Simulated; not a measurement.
Problem. The neptunium ion Np66+, configuration [Ar] 3d9. Method: scalar-relativistic Kohn-Sham, SCAN, spin-polarised, spherical densities, finite nucleus; open shells are filled with parallel spins first (spin-orbit coupling, left out, can overturn this in heavy ions); meta-GGA in the generalised Kohn-Sham scheme; Fermi nuclear charge, rms radius 5.7436 fm; computed with a radial shooting solver on a logarithmic mesh with Libxc functionals. Some entries of the table are withheld. Estimate them.

orbital,occ.,eigenvalue (hartree),<1/r> (bohr^-1),<r^2> (bohr^2)
1s up,1,-4542.161,125.0,0.0002539
1s down,1,-4542.152,125.0,0.0002539
2s up,1,-983.2960,29.59,0.003763
2s down,1,-983.1187,29.59,0.003762
2p up,3,-841.8871,24.57,0.003375
2p down,3,-841.7174,24.57,0.003374
3s up,1,-358.7592,11.18,(1)
3s down,1,-358.4317,11.17,(2)
3p up,3,-318.7462,9.785,(3)
3p down,3,-318.4339,9.780,(4)
3d up,5,-286.6601,9.062,0.01990
3d down,4,-286.3050,9.059,0.01993

Solution. 
(1) 3s up <r^2> (bohr^2): 0.02306
(2) 3s down <r^2> (bohr^2): 0.02308
(3) 3p up <r^2> (bohr^2): 0.02437
(4) 3p down <r^2> (bohr^2): 0.02440

Time and hardware: the calculation behind this took 0.15 s of wall time on one thread (processor not recorded).
